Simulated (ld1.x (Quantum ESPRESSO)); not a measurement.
# Transferability test, ultrasoft potential for boron (B)

- Element: boron (B)
- Generator: ld1.x (Quantum ESPRESSO) 7.5
- Type: ultrasoft
- Functional: PBE
- Relativity: non-relativistic
- Frozen core: [He]
- Valence charge: 3
- Reference configuration: 2s2 2p0.5 (charge +0.5)
- Partial waves: 2s (bound): rcut 1.30, rcutus 1.70 bohr; 2s channel at -0.4 Ry: rcut 1.30, rcutus 1.70 bohr; 2p (bound): rcut 3.30, rcutus 3.90 bohr; 2p channel at -0.25 Ry: rcut 3.30, rcutus 3.90 bohr
- Local potential: all-electron potential smoothed inside 1.75 bohr (lloc = -1)
- Core correction: Bessel-smoothed model core inside 1.20 bohr
- Augmentation charge: PSQ, inside the norm-conserving radii

Energies are relative to the spin-unpolarised reference configuration 2s2 2p0.5; without spin polarisation the order of configurations can differ from experiment. Not all tests gave a result: 1 of 7 tests not solved or not reliable. Left out of the table: 2s2 2p1.3 (solver errors, printed error -52.6 eV).

Its overlap operator is not positive definite in a basis up to 400 Ry (lowest eigenvalue p -1.22), so the file is unfit for use: the generalised eigenproblem breaks down once the basis is large enough, and its test numbers describe a broken file.

```
valence configuration  charge  ΔE all-electron (eV)  error AE − PS (meV)
              2s2 2p1       0                -2.888                  +28
              2s2 2p0      +1                 5.333                  +19
              2s1 2p0      +2                30.749                  +91
              2s0 2p3       0                 8.819                  +75
              2s1 2p2       0                 2.956                  +53
              2s1 2p1      +1                11.467                  -32
```

The ghost test of this file was not conclusive.

Timing: the calculation behind this took 0.71 s on one thread (processor not recorded).
